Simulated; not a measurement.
A set of 12 reactions (silylene extrusion), with CCSD(T)/CBS values in kJ/mol:

| reaction | ΔE |
| --- | --- |
| `C=N[SiH](C)O` → `C=N` + `C[Si]O` | 238.1 |
| `CC(C)(C)O[Si](Cl)(Cl)Cl` → Cl₂ + `CC(C)(C)O[Si]Cl` | 507.6 |
| `[SiH3]CN[SiH3]` → `CN[SiH3]` + `[SiH2]` | 222.4 |
| `C[SiH2]NBCl` → `NBCl` + `C[SiH]` | 283.5 |
| `CC([SiH3])Cl` → `CCCl` + `[SiH2]` | 223.3 |
| `C[SiH2]NBCl` → `CNBCl` + `[SiH2]` | 356.9 |
| `N[Si](N)(Br)Br` → Br₂ + `N[Si]N` | 433.3 |
| `C=N[SiH](C)O` → `C=NC` + `O[SiH]` | 301.4 |
| `C[SiH](N)C=N` → `CC=N` + `N[SiH]` | 176.1 |
| `O[Si@H](F)[Si@@H](O)F` → `O[SiH](O)F` + `F[SiH]` | 165.1 |
| `[GaH2][SiH2][SnH3]` → `[GaH2][SnH3]` + `[SiH2]` | 239.2 |
| `O[Si@H](F)[Si@@H](O)F` → `O[SiH](F)F` + `O[SiH]` | 147.4 |

Calculated with an electronic-structure code (gas phase, PBE0-D4/def2-TZVP geometries, no zero-point term in ΔE). CBS: MP2 limit from def2 TZ/QZ plus the TZ coupled-cluster correction, frozen cores. This one scheme is used for every species. Functionals use def2-TZVPP. B3LYP here is the variant with VWN-RPA as its local correlation; programs differ in this. Elements past krypton have def2 core potentials. For Br, Ga, Sn outer-core shells are correlated without core-valence functions, which leaves a few kJ/mol of doubt a bond. Scalar relativity is left out up to krypton. One conformer a species, not always the lowest.

Task: Give the mean, mean absolute and largest difference (level minus CCSD(T)/CBS, kJ/mol) for: r2SCAN-D4, B3LYP-D4, ωB97X-V, B2PLYP, B3LYP, HF/def2-TZVPP, MP2/def2-TZVPP, SCS-MP2/def2-TZVPP, CCSD/def2-TZVPP, CCSD(T)/def2-TZVPP, HF/def2-QZVPP, HF/CBS(def2), MP2/CBS(def2), CCSD/CBS(def2). (Best estimate.)

Result: the program gave:
```json
{"level": "r2SCAN-D4", "mean": "16.8", "mean absolute": "16.8", "largest": "23.9"}
{"level": "B3LYP-D4", "mean": "-8.7", "mean absolute": "9.0", "largest": "-26.1"}
{"level": "ωB97X-V", "mean": "7.8", "mean absolute": "7.8", "largest": "14.6"}
{"level": "B2PLYP", "mean": "-9.8", "mean absolute": "9.8", "largest": "-21.2"}
{"level": "B3LYP", "mean": "-25.1", "mean absolute": "25.1", "largest": "-49.5"}
{"level": "HF/def2-TZVPP", "mean": "-15.3", "mean absolute": "16.4", "largest": "-34.7"}
{"level": "MP2/def2-TZVPP", "mean": "13.7", "mean absolute": "13.7", "largest": "29.1"}
{"level": "SCS-MP2/def2-TZVPP", "mean": "-0.1", "mean absolute": "3.3", "largest": "7.4"}
{"level": "CCSD/def2-TZVPP", "mean": "-9.8", "mean absolute": "9.8", "largest": "-13.9"}
{"level": "CCSD(T)/def2-TZVPP", "mean": "-7.0", "mean absolute": "7.0", "largest": "-8.9"}
{"level": "HF/def2-QZVPP", "mean": "-15.5", "mean absolute": "16.3", "largest": "-34.3"}
{"level": "HF/CBS(def2)", "mean": "-15.5", "mean absolute": "16.3", "largest": "-34.2"}
{"level": "MP2/CBS(def2)", "mean": "20.7", "mean absolute": "20.7", "largest": "33.5"}
{"level": "CCSD/CBS(def2)", "mean": "-2.8", "mean absolute": "3.1", "largest": "-6.7"}
```

The largest T1 diagnostic in the set is 0.016, for `O[SiH]` (customary mark 0.02).

CCSD(T)/CBS is a level of theory with its own doubt, and the functionals carry their triple-zeta basis error, so these figures describe this set and don't rank the functionals.

Wall times of runs on species here (2 to 18 atoms): PBE0-D4/def2-TZVPP single point (29 runs), 0.25 to 6 s each on 2 to 4 threads, plus one NVIDIA H100 GPU for 2 of the runs; r2SCAN-D4/def2-TZVPP single point (29 runs), 0.55 to 7.5 s each on 2 to 4 threads, plus one NVIDIA H100 GPU for 2 of the runs; wB97X-V/def2-TZVPP single point (29 runs), 0.7 to 13 s each on 2 to 4 threads, plus one NVIDIA H100 GPU for 2 of the runs; MP2/def2-QZVPP single point (18 runs), 6.5 to 44 s each on 2 to 4 threads, plus one NVIDIA H100 GPU for 2 of the runs; PBE0-D4/def2-TZVP relaxation (29 runs), 1.1 to 71 s each on 2 to 4 threads, plus one NVIDIA H100 GPU for 2 of the runs; PBE0-D4/def2-TZVP vibrational analysis (27 runs), 0.9 s to 4.5 min each on 2 to 4 threads, plus one NVIDIA H100 GPU for one of the runs. They ran on various AMD EPYC, Arm Neoverse and Intel Xeon processors (where recorded). Some hosts and some GPUs were shared, and the program was a development build.
